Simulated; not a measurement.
Exchange energies: the exact (Fock) value of the Kohn-Sham orbitals and density-functional approximations, as 100 (|E| - |E exact|)/|E exact|, negative where the magnitude is too small. Species: B4+ 1s1; Pd [Kr] 4d10; N [He] 2s2 2p3; Tl2+ [Xe] 4f14 5d10 6s1. All-electron calculation, non-relativistic Kohn-Sham, LDA (Slater exchange, Perdew-Wang correlation), spin-polarised, spherical densities, point nucleus. Program: a radial shooting solver on a logarithmic mesh with Libxc functionals. Every spin shell is full or empty, so the densities are truly spherical. Functionals are evaluated on that one density, not self-consistently.

exact (hartree): B4+ -1.54590; Pd -138.869; N -6.54345; Tl2+ -351.603
LDA: B4+ -14.20; Pd -4.94; N -10.49; Tl2+ -3.77
revPBE: B4+ -0.56; Pd -0.21; N +0.23; Tl2+ -0.25
PW86: B4+ -0.28; Pd -0.07; N +0.83; Tl2+ -0.39
OPTX: B4+ -0.56; Pd +1.22; N +0.07; Tl2+ +1.92
SOGGA: B4+ -6.51; Pd -2.27; N -4.42; Tl2+ -1.79
B86b: B4+ -1.08; Pd +0.08; N +0.16; Tl2+ 0.00
APBE: B4+ -0.49; Pd +0.41; N +0.79; Tl2+ +0.25
TPSS: B4+ +0.03; Pd -0.18; N +0.53; Tl2+ -0.43
revTPSS: B4+ +0.03; Pd -0.83; N +0.11; Tl2+ -0.89
r2SCAN: B4+ +0.03; Pd -0.04; N +0.05; Tl2+ -0.18
MVS: B4+ +0.04; Pd +0.11; N -0.11; Tl2+ +0.08

Run times: 4 timed runs behind this took 0.09 to 0.42 s of wall time each, on one thread (processor not recorded).
